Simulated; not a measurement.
Reactions of `F[SiH]([SiH3])C[SiH3]`.

Computed with an electronic-structure code on PBE0-D4/def2-TZVP structures; ΔE is electronic, products minus reactants. CCSD(T)/CBS is the MP2 limit (def2-TZVPP, def2-QZVPP) plus CCSD(T) − MP2 in def2-TZVPP, frozen cores. This one scheme is used for every species. Functionals use def2-TZVPP. def2 core potentials past Kr. For Ge, Te outer-core shells are correlated without core-valence functions, which leaves a few kJ/mol of doubt a bond. Scalar relativity is left out up to krypton. Each species was taken in one conformer, which may not be the lowest.

| reaction | CCSD(T)/CBS(def2) (kJ/mol) |
| --- | --- |
| `F[SiH]([SiH3])C[SiH3]` + `[NH2][AlH2]` → `[NH2][AlH][SiH](F)[SiH3]` + `C[SiH3]` | 11 |
| `F[SiH]([SiH3])C[SiH3]` + `[CH3][AlH][TeH]` → `[CH3][AlH][Te][SiH3]` + `F[SiH2]C[SiH3]` | -70 |
| `F[SiH]([SiH3])C[SiH3]` + `C=CCCl` → `[SiH3]/C=C\CCl` + `F[SiH2]C[SiH3]` | 0 |
| `F[SiH]([SiH3])C[SiH3]` + `CC1N[SiH2]1` → `CC1[SiH2]N1[SiH3]` + `F[SiH2]C[SiH3]` | ? |
| `F[SiH]([SiH3])C[SiH3]` + `[OH][GeH]([OH])[OH]` → `[OH][Ge]([OH])([OH])[SiH3]` + `F[SiH2]C[SiH3]` | ? |
| `F[SiH]([SiH3])C[SiH3]` + `[OH][Al]([OH])[Cl]` → `[OH][Al]([Cl])[O][SiH3]` + `F[SiH2]C[SiH3]` | -113 |
| `F[SiH]([SiH3])C[SiH3]` + H₂ → `F[SiH2][SiH3]` + `C[SiH3]` | -5 |
| `F[SiH]([SiH3])C[SiH3]` + `[AlH3]` → `[AlH2][CH2][SiH3]` + `F[SiH2][SiH3]` | -1 |
| `F[SiH]([SiH3])C[SiH3]` + PH₃ → `F[SiH]([SiH3])P` + `C[SiH3]` | -11 |
| `F[SiH]([SiH3])C[SiH3]` + `BCS` → `BCSC[SiH3]` + `F[SiH2][SiH3]` | ? |

Question: Fill in the missing values. (Estimate.)

Answer: The calculation gave: `F[SiH]([SiH3])C[SiH3]` + `CC1N[SiH2]1` → `CC1[SiH2]N1[SiH3]` + `F[SiH2]C[SiH3]`: -73.2 kJ/mol; `F[SiH]([SiH3])C[SiH3]` + `[OH][GeH]([OH])[OH]` → `[OH][Ge]([OH])([OH])[SiH3]` + `F[SiH2]C[SiH3]`: -21.7 kJ/mol; `F[SiH]([SiH3])C[SiH3]` + `BCS` → `BCSC[SiH3]` + `F[SiH2][SiH3]`: +59.3 kJ/mol.

Largest T1 diagnostic: 0.014, for `F[SiH]([SiH3])P`.

Wall-clock times of runs on species here (2 to 14 atoms): PBE0-D4/def2-TZVPP single point (23 runs), 0.05 to 5.5 s each on 2 to 4 threads, plus one NVIDIA H100 GPU for one of the runs; PBE0-D4/def2-TZVP vibrational analysis (16 runs), 0.15 s to 3.3 min each on 2 to 4 threads. They ran on various AMD EPYC, Arm Neoverse and Intel Xeon processors (where recorded). Some hosts and some GPUs were shared, and the program was a development build.
